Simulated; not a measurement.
Values are calculated unless marked as measured or tabulated.
Neutral selenium, 34 electrons, occupied as [Ar] 3d9.5 4s2 4p4 5p0.5 (fractional occupations, a model configuration). Code: a radial shooting solver on a logarithmic mesh with Libxc functionals. Model: non-relativistic Kohn-Sham, PBE, spin-polarised, spherical densities, point nucleus; open shells are filled with parallel spins first.

X-ray form factor f0, the Fourier transform of the density (f0(0) = 34):

| sin(theta)/lambda (1/angstrom) | f0 (electrons) |
|---|---|
| 0.05 | 32.909 |
| 0.1 | 31.155 |
| 0.15 | 28.990 |
| 0.2 | 26.778 |
| 0.25 | 24.773 |
| 0.3 | 23.017 |
| 0.4 | 20.053 |
| 0.5 | 17.477 |
| 0.6 | 15.138 |
| 0.8 | 11.310 |
| 1 | 8.769 |
| 1.25 | 6.982 |
| 1.5 | 6.002 |
| 2 | 4.703 |

The run behind this took 0.25 s on one thread (processor not recorded).
